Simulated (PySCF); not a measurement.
## Substituent effects on chemical shifts

Parent skeleton `[SiH3:1][CH2:2][O:3][CH:4]1[CH2:5][SiH2:6][CH2:7]1`; one hydrogen on atom 4 is replaced by X. Hydrogens on one atom are averaged.

How the numbers were obtained: coordinates at the GFN2-xTB level, PBE0/pcSseg-1 with gauge-including orbitals, in PySCF (no relativistic terms, one conformer, in vacuum, one averaged value for each set of equivalent atoms).

δ = σ(ref) − σ, references computed at the same level: ²⁹Si and ¹³C and ¹H against TMS; ¹⁷O vs H2O.

Parent (X = H): Si1 -73.5, C2 56.4, O3 72.9, C4 80.1, C5/C7 20.1, Si6 -58.9, H(Si1) 3.90, H(C2) 3.33, H(C5)/H(C7) 1.76 ppm. Effects are Δδ = δ(X) − δ(H), positive for deshielding.

Problem. Give Δδ (ppm) for X = CHF2, OSiH3, CHO, CH2F, N=CH2.

Solution. 
| X | SMILES | Si1 | C2 | O3 | C4 | C5/C7 | Si6 | H(Si1) | H(C2) | H(C5)/H(C7) |
| --- | --- | --- | --- | --- | --- | --- | --- | --- | --- | --- |
| CHF2 | FC(F)C1(OC[SiH3])C[SiH2]C1 | +0.7 | -2.5 | -4.3 | +1.3 | -2.5 | +0.0 | -0.01 | +0.20 | -0.06 |
| OSiH3 | [SiH3]COC1(O[SiH3])C[SiH2]C1 | +0.0 | -8.7 | +12.5 | +24.1 | +5.6 | -7.0 | +0.10 | +0.16 | +0.20 |
| CHO | O=CC1(OC[SiH3])C[SiH2]C1 | +1.1 | -2.6 | -6.7 | +6.9 | +1.7 | -0.9 | +0.10 | +0.07 | -0.17 |
| CH2F | FCC1(OC[SiH3])C[SiH2]C1 | +0.3 | -2.6 | +8.1 | +0.8 | -1.1 | -0.5 | -0.03 | +0.31 | -0.13 |
| N=CH2 | C=NC1(OC[SiH3])C[SiH2]C1 | -20.8 | -4.4 | +17.3 | +14.6 | +9.0 | -1.9 | +0.25 | +0.41 | +0.12 |

Problem. Which position responds most, and to which substituents?

Solution. O3: from -6.7 ppm with CHO to +17.3 ppm with N=CH2.

Experimental scales use liquid or dissolved standards, which lie at an offset from isolated H2O (liquid H2O: subtract about 36 ppm).

Timing: 6 timed runs behind this (PBE0/pcSseg-1 NMR shielding; inputs of 19 to 23 atoms) needed 43 s to 2.2 min of wall time each (median 1.9 min), on one thread of Arm Neoverse N1 or Arm Neoverse V1. The hosts were shared with other jobs, which can slow a run.
